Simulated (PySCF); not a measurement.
# A survey of ¹⁵N NMR shifts

How the numbers were obtained: structure optimised with GFN2-xTB, PBE0/pcSseg-1 with gauge-including orbitals, in PySCF 2.14.0 with density-fitted response routines (fast rotation and ring inversion assumed for equivalent nuclei, single conformer, relativity neglected, no solvent model).

Shieldings were converted by a linear fit to measured shifts: ¹⁵N: δ = -148.07 − 0.921σ (rms 6.3 ppm, 71 shifts vs CH3NO2, solution or neat liquid). A few per cent of atoms miss by over 2 rms, more outside the fitted compound classes.

Task: Give the ¹⁵N shifts of `S[SiH2]c1ccccn1`, `C=C/C=C/[SiH2]N([SiH3])[SiH2]Cl`, `CN(C)[Si@H](O)CC(=O)O`, `CN[Si@@H](O)O[C@@H](C)C=O`, `C=N[Si@@](N)(P)N[SiH3]`, `CO[Si@@H](N)O[C@@H](C)C=O`, `CO[C@@H]1CO[Si@](C)(N)O1`.

Result: 
| compound | environment | δ (ppm) |
| --- | --- | --- |
| S[SiH2]c1ccccn1 | pyridine-type ring nitrogen | -55.2 |
| C=C/C=C/[SiH2]N([SiH3])[SiH2]Cl | nitrogen bonded to 3 Si | -378.6 |
| CN(C)[Si@H](O)CC(=O)O | nitrogen bonded to 2 C, Si | -363.6 |
| CN[Si@@H](O)O[C@@H](C)C=O | nitrogen bonded to C, Si, H | -363.6 |
| [CH2:1]=[N:2][Si@@:3]([NH2:4])([PH2:5])[NH:6][SiH3:7] | N2: imine nitrogen | 9.2 |
| [CH2:1]=[N:2][Si@@:3]([NH2:4])([PH2:5])[NH:6][SiH3:7] | N4: nitrogen bonded to Si, 2 H | -357.5 |
| [CH2:1]=[N:2][Si@@:3]([NH2:4])([PH2:5])[NH:6][SiH3:7] | N6: nitrogen bonded to 2 Si, H | -374.5 |
| CO[Si@@H](N)O[C@@H](C)C=O | nitrogen bonded to Si, 2 H | -369.4 |
| CO[C@@H]1CO[Si@](C)(N)O1 | nitrogen bonded to Si, 2 H | -362.3 |

Task: Match the shifts -2.2, -37.8, -116.7, -378.7 ppm to `[H]/N=C\C#C[C@@H]1CS[SiH2]1`, `CS[SiH2]CC#CC#N`, `C[C@@H](OC=O)O[Si@@H](C)N`, `C#Cc1oncc1C(=O)O`.

Result: -2.2: C#Cc1oncc1C(=O)O (pyridine-type nitrogen of an azole); -37.8: [H]/N=C\C#C[C@@H]1CS[SiH2]1 (imine nitrogen); -116.7: CS[SiH2]CC#CC#N (nitrile nitrogen); -378.7: C[C@@H](OC=O)O[Si@@H](C)N (nitrogen bonded to Si, 2 H).

Time and hardware: 11 timed runs behind this (PBE0/pcSseg-1 NMR shielding; inputs of 13 to 21 atoms) took 24 to 83 s of wall time each (median 47 s), on one thread of various Arm Neoverse processors. The hosts were shared with other jobs.
